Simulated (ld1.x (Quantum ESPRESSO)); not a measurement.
iridium (Ir): TM pseudisation with BLYP, fully relativistic reference atom.

The input file (ld1.x (Quantum ESPRESSO) 7.5):

```
&input
   title='Ir', zed=77., rel=2, dft='BLYP', iswitch=3,
   config='[Xe] 4f14 5d6 6s0 6p0', rel_dist='average',
   nld=5, rlderiv=2.70, eminld=-5.0, emaxld=5.0, deld=0.02
 /
 &inputp
   pseudotype=2, tm=.true., lloc=1,
   nlcc=.true., new_core_ps=.true., rcore=0.85,
   file_pseudopw='Ir.UPF', file_wfcaegen='ae.wfc', file_wfcncgen='nc.wfc', file_beta='beta', file_chi='chi'
 /
3
6S  1  0   0.00   0.00  1.75  1.75  0.0
5D  3  2   6.00   0.00  2.25  2.25  0.0
6P  2  1   0.00   0.00  2.50  2.50  0.0
 &test
   configts(1)='5d6 6s0 6p0'
 /
```

Command:

```bash
ld1.x < Ir.in > Ir.out
```

Resulting log (shortened: banner, matrices, multipoles, cross overlaps and the repeated all-electron block are left out):

```
Program LD1 v.7.5
     --------------------------- All-electron run ----------------------------

     Ir
     dirac relativistic calculation

     atomic number is 77.00
     dft =BLYP   lsd =0 sic =0 latt =0  beta=0.20 tr2=1.0E-14
     Exchange-correlation= BLYP
                           (   1   3   1   3   0   0   0)
     mesh =1277 r(mesh) = 100.10249 a.u. xmin = -7.00 dx = 0.01250
     1 Ry =  13.60569312 eV, c = 137.03599908

     n l j   nl                  e(Ry)          e(Ha)          e(eV)
     Spin orbit split results
     1 0 0.5 1S 1( 2.00)     -5590.3508     -2795.1754    -76060.5979
     2 0 0.5 2S 1( 2.00)      -979.1239      -489.5619    -13321.6587
     2 1 0.5 2P 1( 2.00)      -937.9518      -468.9759    -12761.4850
     2 1 1.5 2P 1( 4.00)      -818.2735      -409.1367    -11133.1780
     3 0 0.5 3S 1( 2.00)      -230.7572      -115.3786     -3139.6121
     3 1 0.5 3P 1( 2.00)      -212.3330      -106.1665     -2888.9374
     3 1 1.5 3P 1( 4.00)      -186.1293       -93.0646     -2532.4175
     4 0 0.5 4S 1( 2.00)       -51.0392       -25.5196      -694.4241
     4 1 0.5 4P 1( 2.00)       -43.2701       -21.6351      -588.7201
     4 1 1.5 4P 1( 4.00)       -37.0693       -18.5347      -504.3542
     3 2 1.5 3D 1( 4.00)      -155.4006       -77.7003     -2114.3332
     3 2 2.5 3D 1( 6.00)      -149.7386       -74.8693     -2037.2973
     5 0 0.5 5S 1( 2.00)        -9.4969        -4.7485      -129.2122
     5 1 0.5 5P 1( 2.00)        -7.0470        -3.5235       -95.8788
     5 1 1.5 5P 1( 4.00)        -6.0324        -3.0162       -82.0749
     4 2 1.5 4D 1( 4.00)       -24.3449       -12.1724      -331.2290
     4 2 2.5 4D 1( 6.00)       -23.1942       -11.5971      -315.5733
     4 3 2.5 4F 1( 6.00)        -7.0089        -3.5044       -95.3604
     4 3 3.5 4F 1( 8.00)        -6.7794        -3.3897       -92.2379
     5 2 1.5 5D 1( 2.40)        -2.7654        -1.3827       -37.6255
     5 2 2.5 5D 1( 3.60)        -2.6591        -1.3296       -36.1796
     6 0 0.5 6S 1( 0.00)        -2.3215        -1.1608       -31.5856
     6 1 0.5 6P 1( 0.00)        -1.7802        -0.8901       -24.2208
     6 1 1.5 6P 1( 0.00)        -1.6447        -0.8224       -22.3778
     Averaged results
     1 0     1S 1( 2.00)     -5590.3508     -2795.1754    -76060.5979
     2 0     2S 1( 2.00)      -979.1239      -489.5619    -13321.6587
     2 1     2P 1( 6.00)      -858.1663      -429.0831    -11675.9470
     3 0     3S 1( 2.00)      -230.7572      -115.3786     -3139.6121
     3 1     3P 1( 6.00)      -194.8638       -97.4319     -2651.2575
     4 0     4S 1( 2.00)       -51.0392       -25.5196      -694.4241
     4 1     4P 1( 6.00)       -39.1363       -19.5681      -532.4761
     3 2     3D 1(10.00)      -152.0034       -76.0017     -2068.1116
     5 0     5S 1( 2.00)        -9.4969        -4.7485      -129.2122
     5 1     5P 1( 6.00)        -6.3706        -3.1853       -86.6762
     4 2     4D 1(10.00)       -23.6545       -11.8272      -321.8356
     4 3     4F 1(14.00)        -6.8777        -3.4389       -93.5761
     5 2     5D 1( 6.00)        -2.7017        -1.3508       -36.7579
     6 0     6S 1( 0.00)        -2.3215        -1.1608       -31.5856
     6 1     6P 1( 0.00)        -1.6899        -0.8449       -22.9921

     final scf error:  5.1E-15 reached in  29 iterations

     Etot =  -35713.832337 Ry,  -17856.916169 Ha, -485911.443024 eV

     Ekin =   40715.297780 Ry,   20357.648890 Ha,  553959.847010 eV
     Encl =  -89476.352320 Ry,  -44738.176160 Ha,-1217387.791433 eV
     Eh   =   13745.185341 Ry,    6872.592670 Ha,  187012.773668 eV
     Exc  =    -697.963138 Ry,    -348.981569 Ha,   -9496.272268 eV

     normalization and overlap integrals

     s(1S/1S) =  1.000000  <r> =   0.0174  <r2> =    0.0004  r(max) =   0.0108
     s(2S/2S) =  1.000000  <r> =   0.0729  <r2> =    0.0064  r(max) =   0.0620
     s(2P/2P) =  1.000000  <r> =   0.0602  <r2> =    0.0045  r(max) =   0.0465
     s(2P/2P) =  1.000000  <r> =   0.0685  <r2> =    0.0057  r(max) =   0.0533
     s(3S/3S) =  1.000000  <r> =   0.1899  <r2> =    0.0414  r(max) =   0.1749
     s(3P/3P) =  1.000000  <r> =   0.1801  <r2> =    0.0378  r(max) =   0.1643
     s(3P/3P) =  1.000000  <r> =   0.1954  <r2> =    0.0443  r(max) =   0.1793
     s(4S/4S) =  1.000000  <r> =   0.4232  <r2> =    0.2024  r(max) =   0.3990
     s(4P/4P) =  1.000000  <r> =   0.4266  <r2> =    0.2074  r(max) =   0.3940
     s(4P/4P) =  1.000000  <r> =   0.4604  <r2> =    0.2411  r(max) =   0.4247
     s(3D/3D) =  1.000000  <r> =   0.1705  <r2> =    0.0341  r(max) =   0.1396
     s(3D/3D) =  1.000000  <r> =   0.1751  <r2> =    0.0359  r(max) =   0.1432
     s(5S/5S) =  1.000000  <r> =   0.9758  <r2> =    1.0683  r(max) =   0.8880
     s(5P/5P) =  1.000000  <r> =   1.0587  <r2> =    1.2660  r(max) =   0.9453
     s(5P/5P) =  1.000000  <r> =   1.1539  <r2> =    1.5043  r(max) =   1.0317
     s(4D/4D) =  1.000000  <r> =   0.4719  <r2> =    0.2579  r(max) =   0.4195
     s(4D/4D) =  1.000000  <r> =   0.4832  <r2> =    0.2702  r(max) =   0.4301
     s(4F/4F) =  1.000000  <r> =   0.5310  <r2> =    0.3452  r(max) =   0.3940
     s(4F/4F) =  1.000000  <r> =   0.5387  <r2> =    0.3555  r(max) =   0.3990
     s(5D/5D) =  1.000000  <r> =   1.5257  <r2> =    2.6960  r(max) =   1.2601
     s(5D/5D) =  1.000000  <r> =   1.5716  <r2> =    2.8604  r(max) =   1.2920
     s(6S/6S) =  1.000000  <r> =   2.4061  <r2> =    6.4584  r(max) =   2.1841
     s(6P/6P) =  1.000000  <r> =   2.7816  <r2> =    8.6411  r(max) =   2.5060
     s(6P/6P) =  1.000000  <r> =   2.9825  <r2> =    9.9175  r(max) =   2.7012

     ------------------------ End of All-electron run ------------------------

     --------------------- Generating NC pseudopotential ---------------------

      Generating local pot.: lloc=1, j= 0.50, matching radius rcloc =   2.5000

      Generating local pot.: lloc=1, j= 1.50, matching radius rcloc =   2.5000

      Computing core charge for nlcc:

       r > 0.86 : true rho core
      Core charge pseudized with two Bessel functions
      Integrated core pseudo-charge :  27.58

     Fully relativistic calculation: |psi|^2

     Wfc 6S LC norm =  0.99990492 SC norm =  0.00009172 missing  0.00000336

     Wfc 5D LC norm =  0.99978393 SC norm =  0.00021596 missing  0.00000011

     Wfc 5D LC norm =  0.99979617 SC norm =  0.00020221 missing  0.00000162

      Wfc   6S  rcut= 1.744  Using Troullier-Martins method

      Wfc   5D  rcut= 2.239  Using Troullier-Martins method

      Wfc   5D  rcut= 2.239  Using Troullier-Martins method

     ------------------- End of pseudopotential generation -------------------

     Computing logarithmic derivative in   2.68442
     Computing logarithmic derivative in   2.68442
     Computing the partial wave expansion
     R is outside the sphere for l=    0 j= 0.50
       no projector for channel:   1
       no projector for channel:   1
     R is outside the sphere for l=    2 j= 1.50
     R is outside the sphere for l=    2 j= 2.50

     ---------------------- Testing the pseudopotential ----------------------

     Ir
     dirac relativistic calculation

     atomic number is 77.00   valence charge is  9.00
     dft =BLYP   lsd =0 sic =0 latt =0  beta=0.20 tr2=1.0E-14
     mesh =1277 r(mesh) = 100.10249 xmin = -7.00 dx = 0.01250

     n l  j  nl             e AE (Ry)       e PS (Ry)    De AE-PS (Ry)
     3 2 1.5 5D   1( 2.40)       -2.76542       -2.76542       -0.00000
     3 2 2.5 5D   1( 3.60)       -2.65915       -2.65915        0.00000
     1 0 0.5 6S   1( 0.00)       -2.32150       -2.32149       -0.00001
     2 1 0.5 6P   1( 0.00)       -1.78020       -1.68422       -0.09597  !
     2 1 1.5 6P   1( 0.00)       -1.64474       -1.68422        0.03949  !

     eps = 5.1E-16  iter =  7

     Etot =  -35713.832337 Ry,  -17856.916169 Ha, -485911.443024 eV
     Etotps =  -115.837855 Ry,     -57.918928 Ha,   -1576.054313 eV

     Ekin =      29.222461 Ry,      14.611230 Ha,     397.591836 eV
     Encl =     -46.047470 Ry,     -23.023735 Ha,    -626.507750 eV
     Ehrt =      20.816308 Ry,      10.408154 Ha,     283.220302 eV
     Ecxc =     -88.103021 Ry,     -44.051510 Ha,   -1198.702663 eV
     (Ecc =     -79.449489 Ry,     -39.724745 Ha,   -1080.965369 eV)
     Epseu=     -31.726134 Ry,     -15.863067 Ha,    -431.656038 eV

     ---------------------- End of pseudopotential test ----------------------
```

Generation and configuration tests took about 1.9 s on one core of a shared server CPU.
